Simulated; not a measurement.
Values are calculated unless marked as measured or tabulated.
Mc, configuration [Rn] 5f14 6d10 7s2 7p3 (a chosen configuration; the ground configuration is not known). Code: a radial shooting solver on a logarithmic mesh with Libxc functionals. Model: scalar-relativistic Kohn-Sham, LDA (Slater exchange, Perdew-Wang correlation), spin-polarised, spherical densities, finite nucleus; open shells are filled with parallel spins first (spin-orbit coupling, left out, can overturn this in heavy ions); Fermi nuclear charge, rms radius 6.1 fm (estimated from 0.836 A^(1/3) + 0.57 fm).

Radial electron density D(r) = 4 pi r^2 rho(r):

| r (bohr) | D(r) (e/bohr) | spin D(r) |
|---|---|---|
| 0.0004367 | 35.43 | -0.0000901 |
| 0.0006014 | 49.55 | -0.000123 |
| 0.0008349 | 68.28 | -0.000161 |
| 0.00115 | 90.92 | -0.000197 |
| 0.001583 | 117.2 | -0.000213 |
| 0.00218 | 144.8 | -0.000168 |
| 0.003027 | 169.7 | 0.0000331 |
| 0.004168 | 184.1 | 0.000560 |
| 0.00574 | 183.0 | 0.00173 |
| 0.007969 | 167.0 | 0.00411 |
| 0.01097 | 152.8 | 0.00796 |
| 0.01511 | 165.0 | 0.0127 |
| 0.02081 | 209.7 | 0.0151 |
| 0.02889 | 243.5 | 0.00921 |
| 0.03979 | 218.3 | -0.00233 |
| 0.05479 | 192.6 | 0.000982 |
| 0.07606 | 233.6 | 0.0218 |
| 0.1047 | 223.6 | 0.00891 |
| 0.1442 | 167.6 | 0.00663 |
| 0.1986 | 190.8 | 0.0388 |
| 0.2758 | 133.2 | -0.00163 |
| 0.3798 | 79.23 | 0.0764 |
| 0.523 | 79.10 | -0.00380 |
| 0.726 | 46.27 | 0.133 |
| 0.9998 | 26.60 | 0.122 |
| 1.377 | 14.98 | -0.0488 |
| 1.896 | 6.763 | 0.685 |
| 2.632 | 2.655 | 1.23 |
| 3.625 | 0.9981 | 0.827 |
| 4.992 | 0.2733 | 0.265 |
| 6.929 | 0.03480 | 0.0347 |
| 9.543 | 0.001674 | 0.00167 |

D(r) has 5 maxima, at r = 0.00478, 0.0296, 0.0871, 0.203, 0.468 bohr, and minima at 0.0116, 0.0531, 0.148, 0.386 bohr, inside which lie 1.77, 10.48, 30.18, 62.90 electrons.

Cost: the calculation behind this needed 0.48 s (wall time) on one thread (processor not recorded).
